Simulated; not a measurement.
Reactions of `CCB(N)Cl`.

Gas-phase electronic energies from the program, PBE0-D4/def2-TZVP geometries. CCSD(T)/CBS is the MP2 limit (def2-TZVPP, def2-QZVPP) plus CCSD(T) − MP2 in def2-TZVPP, frozen cores. This one scheme is used for every species. DFT in def2-TZVPP. B3LYP here is the variant with VWN-RPA as its local correlation; programs differ in this. def2 core potentials past Kr. For Br, In outer-core shells are correlated without core-valence functions, which leaves a few kJ/mol of doubt a bond. Scalar relativity is left out up to krypton. Each species was taken in one conformer, which may not be the lowest.

| reaction | B3LYP-D4 (kJ/mol) | ωB97X-V (kJ/mol) |
| --- | --- | --- |
| `CCB(N)Cl` + HBr → `CCB(Cl)Br` + NH₃ | 52 | 50 |
| `CCB(N)Cl` → `NBCl` + `C=C` | 138 | 156 |
| `CCB(N)Cl` + `C=CCS` → `C=CCSCC` + `NBCl` | 29 | 30 |
| `CCB(N)Cl` + NH₃ → `CCB(N)N` + HCl | 8 | 11 |
| `CCB(N)Cl` + H–F → `CCB(F)Cl` + NH₃ | -19 | -21 |
| `CCB(N)Cl` + H–F → `CCB(N)F` + HCl | -49 | -48 |
| `CCB(N)Cl` + `C[NH][InH][Cl]` → `CC[N](C)[InH][Cl]` + `NBCl` | 57 | 59 |
| `CCB(N)Cl` + H₂O → `NB(O)Cl` + `CC` | -120 | -118 |

**Question.** Give the CCSD(T)/CBS values in the same order. (Best estimate.)

**Answer.** The program gave: 44, 144, 29, 11, -13, -40, 57, -110 kJ/mol.

Largest T1 diagnostic: 0.015, for `C[NH][InH][Cl]`.

Wall-clock times of runs on species here: PBE0-D4/def2-TZVP vibrational analysis (17 runs), 0.8 s to 2.9 min each. They ran on 2 to 4 threads of various AMD EPYC, Arm Neoverse and Intel Xeon processors (where recorded), plus one NVIDIA H100 GPU for one of the runs. Some shared hosts and GPUs; development build.
